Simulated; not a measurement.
# Which method gave which barrier?

Saddle point of C2H7BFN, singlet (C₂H₇BFN ([CH3][CH2][B]([NH2])[F]) → BNHF ([NH][B][F]) + C₂H₆ (CC); bonds formed: C2–H5; bonds broken: B1–C2, N4–H5), PBE0-D4/def2-TZVP structure:

```csv
atom,x (Å),y (Å),z (Å)
B1,-0.4388,1.2090,0.0201
C2,0.4478,-0.3088,0.4943
C3,-0.2427,-1.5073,-0.1325
N4,0.4069,2.0256,-0.6061
H5,0.8182,0.6690,-0.2633
F6,-1.7096,1.0706,0.3923
H7,1.5410,-0.4449,0.4889
H8,0.2211,-0.1681,1.5546
H9,0.0024,-1.5861,-1.1938
H10,0.0651,-2.4364,0.3513
H11,-1.3265,-1.4272,-0.0445
H12,0.2149,2.9046,-1.0612
```

Program: an electronic-structure code. Basis: def2-TZVPP, with def2-QZVPP for the basis limit. Cores are frozen in the correlated methods. Extrapolation: Hartree–Fock as exp(−7.88 √X), correlation as X^−2.97. Four methods, as single points on the PBE0-D4 structures, gave these electronic barriers from the start structure: 78.63, 81.14, 90.17, 100.95 kcal/mol.

(1) The methods were, in alphabetical order, BHLYP-D4, BLYP-D4, HF, PBE0-D4. Which gave which? (A judgement: the text doesn't fix the answer.)

No T1 diagnostic of these runs exceeds 0.013.

Results:

(1) The calculation gives: BLYP-D4 78.63; PBE0-D4 81.14; BHLYP-D4 90.17; HF 100.95 kcal/mol. For comparison, CCSD(T) at an estimated basis limit (MP2 extrapolated from triple and quadruple zeta, plus CCSD(T) − MP2 in triple zeta) gives 84.07 kcal/mol.

Labels in which every atom is bracketed show which atoms are joined, not bond orders.

For scale, one of the runs: CCSD(T)/def2-TZVPP, 253 basis functions, launched by `dft run in.yaml --threads 4 --pin off --events-out ev --progress --plain --max-ram 9574MiB`. Time: 2.6 min of wall clock on 4 CPU threads of an Arm Neoverse V2; the host was shared. Peak host memory: 6 GiB.
